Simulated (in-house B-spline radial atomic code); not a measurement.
**Removing one electron from the rutherfordium ion Rf⁵⁸⁺**

Closed shell [Kr] 4d10. Computed with an all-electron radial atomic-structure program (B-spline basis): Koopmans values of Dirac-Hartree-Fock plus a diagonal self-energy, in second order or with its direct term screened (direct RPA, with the hole-particle interaction, or full time-dependent Hartree-Fock), linearised in energy; no-pair Dirac-Coulomb Hamiltonian, finite nucleus. Shifts add to the Koopmans value (the ΔSCF shift is orbital relaxation alone); the final value takes TDHF screening with Breit and QED.

Command:
```bash
python run_mb.py task.json out
```
Settings (nuclear radius in fm, box in bohr, cutoff in hartree):
```
basis_form          2
Z                   104
core_configuration  [Kr] 4d10
rms_radius          5.95324
mass_number         267
speed_of_light      137.036
box_radius          2.29
lmax                7
intervals           55
virtual_cutoff      43264.0
```

Time taken, with all properties: 82 s on 1 thread of Arm Neoverse N1, on a shared host.

Energies in eV:

```json
{"subshell": "4d5/2", "Koopmans": "3861.70", "ΔSCF shift": "-1.668", "second order": "?", "direct RPA": "?", "hole-particle": "?", "TDHF": "?", "Breit + QED": "?", "final": "?"}
{"subshell": "4d3/2", "Koopmans": "3966.85", "ΔSCF shift": "-1.887", "second order": "0.258", "direct RPA": "0.317", "hole-particle": "0.236", "TDHF": "0.244", "Breit + QED": "-4.304", "final": "3962.79"}
```

Task: What does the self-energy do to 4d5/2?

Result: It shifts the removal energy by 0.210 eV in second order, 0.325 with direct RPA, 0.242 with the hole-particle term and 0.250 with TDHF screening (quasi-particle weight 0.995); Breit and QED add -3.009 eV. The final value is 3858.94 eV, against 3857 ± 6 eV (NIST, tabulated theory).
